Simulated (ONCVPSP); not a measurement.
palladium (Pd): ONCV pseudisation with PBEsol, scalar-relativistic reference atom.

* Element: Pd (Z = 46)
* Generator: ONCVPSP 4.0.1
* Type: optimised norm-conserving Vanderbilt (ONCV)
* Functional: PBEsol
* Relativity: scalar-relativistic
* Frozen core: [Ar] 3d10 4s2
* Valence charge: 16
* Reference configuration: 4p6 4d10
* Partial waves: s scattering state at 0.02 Ha: rc 1.65 bohr, ncon 4, nbas 9, qcut 3.3 1/bohr, 1 projector; 4p: rc 1.65 bohr, ncon 4, nbas 8, qcut 7.4 1/bohr, 2 projectors, debl 1 Ha; 4d: rc 1.35 bohr, ncon 4, nbas 8, qcut 7.6 1/bohr, 2 projectors, debl 2.8 Ha
* Local potential: polynomial inside 0.90 bohr (lpopt 5, dvloc0 0 Ha)
* Core correction: polynomial model core, fcfact 0.35

(1) Does this generation succeed?

Answers

(1) No. ONCVPSP 4.0.1 stopped with "optimize: ERROR ps0norm > uunorm, code will stop": the continuity conditions at rc already need more norm inside rc than the all-electron wave has, so norm conservation cannot be met. It happened in the s channel.

The ONCVPSP run behind this lasted 0.3 s of wall time on one thread (processor not recorded).
